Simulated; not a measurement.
Reaction (substitution at a C–C bond): `C#CC[CH2][GeH3]` + NH₃ → `NC[CH2][GeH3]` + `C#C`

Program: an electronic-structure code. Geometries: PBE0-D4/def2-TZVP. ΔE: electronic, gas phase. CCSD(T)/CBS is the MP2 limit (def2-TZVPP, def2-QZVPP) plus CCSD(T) − MP2 in def2-TZVPP, frozen cores. This one scheme is used for every species. Functionals use def2-TZVPP. For Ge outer-core shells are correlated without core-valence functions, which leaves a few kJ/mol of doubt a bond. Scalar relativity is left out up to krypton. Each species was taken in one conformer, which may not be the lowest.

```json
{"species": "`C#CC[CH2][GeH3]`", "PBE0-D4 energy (Eh)": "-2233.76627"}
{"species": "NH₃", "PBE0-D4 energy (Eh)": "-56.51608"}
{"species": "`NC[CH2][GeH3]`", "PBE0-D4 energy (Eh)": "-2213.00170"}
{"species": "`C#C`", "PBE0-D4 energy (Eh)": "-77.25790"}
```

Work out ΔE.

ΔE = (-2213.00170) + (-77.25790) − (-2233.76627) − (-56.51608) = 0.02275 Eh = +59.7 kJ/mol. CCSD(T)/CBS gives +54.9 kJ/mol.

Largest T1 diagnostic among the species: 0.013.

Wall-clock times of runs on species here: MP2/def2-QZVPP single point (2 runs), 4.1 to 25 s each. They ran on 2 to 4 threads of AMD EPYC 7R13 or Arm Neoverse V2, plus one NVIDIA H100 GPU for one of the runs. Shared hosts and GPUs; development build.
